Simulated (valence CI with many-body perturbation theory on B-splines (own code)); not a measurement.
**Energy levels of Cf⁹¹⁺**

Calculated by relativistic CI+MBPT: five valence electrons over a frozen Dirac-Fock core [He], a basis of 11 s, 11 p, 10 d, 8 f, 5 g, 2 h functions for each j, with the one-electron correlation potential Σ1, the two-electron term Σ2, the three-electron term Σ3, Breit, model QED; selected CI, second order for the rest, scaled by the run's own slope (own B-spline code, finite nucleus).

No measured spectrum was set against this ion. As an estimate, large intervals hold to a few tenths of a per cent, small ones and those within an open d or f shell to about a per cent. Among the levels kept, up to 7700 cm⁻¹ of a level comes from second order outside the variational space, and about a tenth of that is noise between levels of different J, which matters for small intervals.

Levels 136 to 149 of 149, with energies above the lowest level, (2s^2 2p1/2^2 2p3/2) J=3/2. "Leading %" is the weight of the configuration and term that name the level; weights of strongly mixed levels are sums over their largest components and can fall short. In the jj column 3d3/2^4 stands for four electrons in 3d with j = 3/2.

| No. | Configuration | Term | J | E (Ry) | Leading % | g | Leading jj |
| --- | --- | --- | --- | --- | --- | --- | --- |
| 136 | 2p⁴3s | ⁴P | 5/2 | 2006.8 | 67 | 1.409 | 2p1/2^2 2p3/2^2 3s (99 %) |
| 137 | 2p⁴3s | ²P | 3/2 | 2008.1 | 55 | 1.132 | 2p1/2^2 2p3/2^2 3s (99 %) |
| 138 | 2p⁴3s | ²S | 1/2 | 2014.5 | 65 | 1.964 | 2p1/2^2 2p3/2^2 3s (99 %) |
| 139 | 2p⁴3p | ²D° | 5/2 | 2018.5 | 37 | 1.143 | 2p1/2^2 2p3/2^2 3p1/2 (99 %) |
| 140 | 2p⁴3p | ⁴P° | 3/2 | 2018.6 | 30 | 1.402 | 2p1/2^2 2p3/2^2 3p1/2 (99 %) |
| 141 | 2p⁴3p | ²P° | 1/2 | 2025.7 | 73 | 0.625 | 2p1/2^2 2p3/2^2 3p1/2 (99 %) |
| 142 | 2s²2p²4s | ⁴P | 3/2 | 2031.9 | 87 | 1.634 | 2s^2 2p1/2 2p3/2 4s (100 %) |
| 143 | 2s²2p²4s | ²P | 1/2 | 2032.2 | 67 | 1.264 | 2s^2 2p1/2 2p3/2 4s (100 %) |
| 144 | 2s²2p²4s | ²D | 5/2 | 2033.0 | 66 | 1.272 | 2s^2 2p1/2 2p3/2 4s (100 %) |
| 145 | 2s²2p²4s | ²D | 3/2 | 2033.2 | 65 | 0.907 | 2s^2 2p1/2 2p3/2 4s (100 %) |
| 146 | 2s²2p²4p | ⁴P° | 1/2 | 2036.6 | 50 | 1.706 | 2s^2 2p1/2 2p3/2 4p1/2 (100 %) |
| 147 | 2s²2p²4p | ⁴D° | 3/2 | 2037.0 | 57 | 1.107 | 2s^2 2p1/2 2p3/2 4p1/2 (100 %) |
| 148 | 2s²2p²4p | ²F° | 5/2 | 2037.9 | 51 | 1.006 | 2s^2 2p1/2 2p3/2 4p1/2 (100 %) |
| 149 | 2s²2p²4p | ²P° | 3/2 | 2039.3 | 44 | 1.255 | 2s^2 2p1/2 2p3/2 4p1/2 (100 %) |

Time and hardware: the run behind this took 2.4 min on one thread of Arm Neoverse V1. The host was shared, so the time is rough.
